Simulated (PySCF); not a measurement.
Match the calculated data to a structure.

All candidates are C3H5FSSi.

| technique | computed result |
| --- | --- |
| Rotational structure | rotational constants A, B, C: 3.496, 1.266, 0.966 GHz [GFN2-xTB] |
| Polarisability | 90.0 au [PBE0/def2-SVPD] |
| 13C NMR | chemical shifts (computed TMS as zero) by class: 235.5 (1 C), 81.6 (1 C), 57.2 (1 C) ppm [GIAO PBE0/pcSseg-1] |
| Dipole | 0.96 D [PBE0/def2-SVPD] |
| 1H NMR | chemical shifts (computed TMS as zero) by class: 5.61 (2 H), 4.53 (3 H) ppm [GIAO PBE0/pcSseg-1] |
| UV, first state | lowest singlet excitation: 2.66 eV (465 nm, f = 0.000) [TDDFT PBE0/def2-SVPD] |
| NMR, other nuclei | isotropic shieldings of nuclei other than C and H, by class: 410 (1 F), 406 (1 Si), 286 (1 S) ppm [GIAO PBE0/pcSseg-1] |
| Triplet | lowest triplet excitation (Tamm–Dancoff): 2.33 eV [TDA PBE0/def2-SVPD] |

Gas-phase values; electronic properties from PySCF, density fitting. Levels stand in brackets. Isolated species at its GFN2-xTB geometry (one conformer only). NMR classes are plain means over equivalent atoms (diastereotopic ones count apart unless rotation or inversion swaps them), as if these changed places fast.

Question: Which candidate is it?
A. `FCC1=C[SiH2]S1`
B. `FCC([SiH3])=C=S`
C. `C#C[Si@@H](F)SC`

Answer: B. It is `FCC([SiH3])=C=S`. Numbering: `[F:1][CH2:2][C:3]([SiH3:4])=[C:5]=[S:6]`. Its formula, C3H5FSSi, gives 2 degrees of unsaturation: 0 rings and 2 π bonds in the structure found. 3 carbons fall into 3 classes; from least to most shielded: central carbon of cumulated double bonds [C5] (235.5 ppm), sp3 C–F carbon [C2] (81.6 ppm), outer carbon of cumulated double bonds [C3] (57.2 ppm). Hydrogen classes from least to most shielded: 2 H on an sp3 C–F carbon, C2 (5.61 ppm), 3 H on an SiH3 silicon, Si4 (4.53 ppm). The other shieldings belong to: 410 ppm, alkyl fluorine [F1]; 406 ppm, SiH3 silicon [Si4]; 286 ppm, sulfur bonded to C [S6]. S1 is mainly HOMO→LUMO (weight 1.00); the largest Löwdin shares of the orbital it empties are 0.43 on the sulfur bonded to C, 0.25 on the outer carbon of cumulated double bonds and 0.19 on the central carbon of cumulated double bonds, of the orbital it fills 0.38 on the sulfur bonded to C, 0.37 on the central carbon of cumulated double bonds, 0.09 on the outer carbon of cumulated double bonds and 0.07 on the SiH3 silicon. The optimised geometry has point group C1 and is an asymmetric top.

The others, at the same levels:
- `FCC1=C[SiH2]S1` fails: its computed 13C shifts are 175.6 (1 C), 114.4 (1 C), 87.2 (1 C) ppm, 1H shifts are 5.51 (1 H), 5.47 (2 H), 5.25 (2 H) ppm and lowest singlet excitation is 4.34 eV (286 nm, f = 0.006) (against 2.66 eV).
- `C#C[Si@@H](F)SC` fails: its computed 13C shifts are 104.0 (1 C), 86.1 (1 C), 11.5 (1 C) ppm, 1H shifts are 5.30 (1 H), 2.31 (3 H), 2.18 (1 H) ppm and lowest singlet excitation is 5.14 eV (241 nm, f = 0.009) (against 2.66 eV).

Each candidate is one conformer, not necessarily the lowest. The conformers computed, where there is a choice (atom-mapped SMILES and torsion angles):
- `[F:1][CH2:2][C:3]([SiH3:4])=[C:5]=[S:6]`: F1–C2–C3–Si4 40°
- `[F:1][CH2:2][C:3]1=[CH:4][SiH2:5][S:6]1`: F1–C2–C3–C4 0°
- `[CH:1]#[C:2][Si@@H:3]([F:4])[S:5][CH3:6]`: C2–Si3–S5–C6 -66°

Wall times with 11 atoms in the input: PBE0/pcSseg-1 NMR shielding (3 runs), 7.7 to 37 s each; TDDFT PBE0/def2-SVPD (3 runs), 8.8 to 40 s each. They ran on one thread of AMD EPYC 9R45 or Arm Neoverse N1. Each time covers all that its run computed. The hosts were shared with other jobs, which can slow a run.
